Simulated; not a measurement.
Q: Isoelectronic series with 74 electrons, each ion in its NIST ground configuration. Method: scalar-relativistic Kohn-Sham, LDA (Slater exchange, Perdew-Wang correlation), spin-polarised, spherical densities, point nucleus; open shells are filled with parallel spins first (spin-orbit coupling, left out, can overturn this in heavy ions); computed with a radial shooting solver on a logarithmic mesh with Libxc functionals. Total energies (hartree) and mean radii <r> (bohr) (* marks an orbital that is empty in some or all of the ions):

| ion | configuration | E (hartree) | 5d down* | 6s down* | 5d up |
|---|---|---|---|---|---|
| W | [Xe] 4f14 5d4 6s2 | -16133.1712 | 2.166 | 3.299 | 2.036 |
| Au5+ | [Xe] 4f14 5d6 | -18994.9972 | 1.342 | 2.067 | 1.336 |
| Po10+ | [Xe] 4f14 5d6 | -22152.5007 | 1.048 | 1.582 | 1.046 |
| Ac15+ | [Xe] 4f14 5d6 | -25621.0251 | 0.8781 | 1.305 | 0.8776 |
| Pu20+ | [Xe] 4f14 5d6 | -29421.0845 | 0.7620 | 1.117 | 0.7618 |
| Es25+ | [Xe] 4f14 5d6 | -33579.2069 | 0.6755 | 0.9770 | 0.6755 |
| Mt35+ | [Xe] 4f14 5d6 | -43121.9850 | 0.5533 | 0.7780 | 0.5533 |

Estimate the row of Rf30+ ([Xe] 4f14 5d6).

A: E (hartree) -38130.3146; 5d down* 0.6080; 6s down* 0.8674; 5d up 0.6080.

Timing: 8 timed runs behind this took 0.33 to 0.35 s of wall time each (median 0.34 s), on one thread (processor not recorded).
